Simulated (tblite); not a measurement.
Species: C₆H₆N (doublet state).
Geometry (GFN2-xTB, Å), atoms numbered from 1 in this order:
```
atom  x, y, z in Å
C1     2.1699   -0.8921   -1.1718
N2     1.4157    0.0661   -0.8560
C3     0.2944    0.1753   -0.1688
C4    -0.8691   -0.6660   -0.2570
C5    -1.8237   -0.1258    0.5454
C6    -1.2970    1.0773    1.1514
C7    -0.0278    1.2680    0.7079
H8     2.1244   -1.8788   -0.7129
H9     2.9381   -0.7180   -1.9108
H10   -0.9310   -1.5496   -0.8642
H11   -2.8085   -0.5181    0.7218
H12   -1.8408    1.7036    1.8342
H13    0.6509    2.0585    0.9629
```

Computed with GFN2-xTB (tblite): harmonic, unscaled wavenumbers at the GFN2-xTB geometry, gas phase. This tight-binding method is rough: wavenumbers can miss measured ones by several per cent, in bad cases by 10 to 20. One conformer, not necessarily the lowest. Open shells enter through the occupations alone, without spin polarisation, and single modes of such species can be off by tens of per cent.

Harmonic wavenumbers (cm⁻¹): 135.7, 151.9, 277.8, 394.6, 507.2, 567.5, 614.5, 653.7, 752.3, 772.0, 778.2, 817.7, 822.9, 895.4, 923.2, 1048.7, 1078.0, 1082.1, 1097.5, 1134.0, 1214.3, 1303.8, 1368.6, 1454.5, 1486.6, 1529.6, 1705.3, 2939.8, 3068.7, 3129.3, 3138.3, 3146.7, 3160.2.

A = 7972, B = 2065, C = 1670 MHz; mass 92.050 u (most abundant isotopes); point group C1, symmetry number 1; spin multiplicity 2.

Question: Zero-point energy?

Answer: Half the sum of the wavenumbers: 21575 cm⁻¹ = 258.10 kJ/mol.

Question: Entropy at 400 K, 1 bar (ideal gas, RRHO, classical rotation)?

Answer: Translation 171.36, rotation 116.05, vibration 75.82, spin (R ln 2) 5.76: S = 369.0 J/(mol K).

Question: And Cp and H(400 K) − H(0)?

Answer: Cp = 139.61 J/(mol K), of which vibrations give 106.35 (their classical limit is 33 R = 274.4); H(400 K) − H(0) = 31.62 kJ/mol without the zero-point energy, 18.32 from vibrations.

Question: How do the functions run with temperature in this model?

Answer: 
| T (K) | S (J/(mol K)) | Cp (J/(mol K)) | H − H(0) (kJ/mol) | G − H(0) (kJ/mol) | ln q(vib) |
| --- | --- | --- | --- | --- | --- |
| 100 | 255.4 | 49.2 | 3.91 | -21.63 | 0.30 |
| 200 | 296.8 | 75.1 | 10.03 | -49.33 | 1.17 |
| 300 | 333.4 | 108.3 | 19.18 | -80.85 | 2.30 |
| 500 | 403.0 | 165.4 | 46.92 | -154.60 | 5.03 |
| 800 | 492.9 | 215.7 | 104.86 | -289.45 | 9.48 |
| 1000 | 543.4 | 236.3 | 150.17 | -393.18 | 12.36 |

q(vib) and H(0) count from the zero-point level.

Question: Which modes carry the vibrational entropy at 400 K?

Answer: 135.7 cm⁻¹: 14.36; 151.9 cm⁻¹: 13.44; 277.8 cm⁻¹: 8.66; 394.6 cm⁻¹: 6.07; 507.2 cm⁻¹: 4.38; 567.5 cm⁻¹: 3.69 J/(mol K); the other 27 give 25.23 together.

Hindered rotation and anharmonicity are outside this model. Other conformers, if any are populated, would add a mixing term that is left out. The structure is chiral; the term R ln 2 for an equal mix with its mirror image is left out.

Hardware: Arm Neoverse V2, one thread, shared host with 96 logical CPUs at a one-minute load of 27. Cost: 0.23 s. The figure is for the frequency step alone.
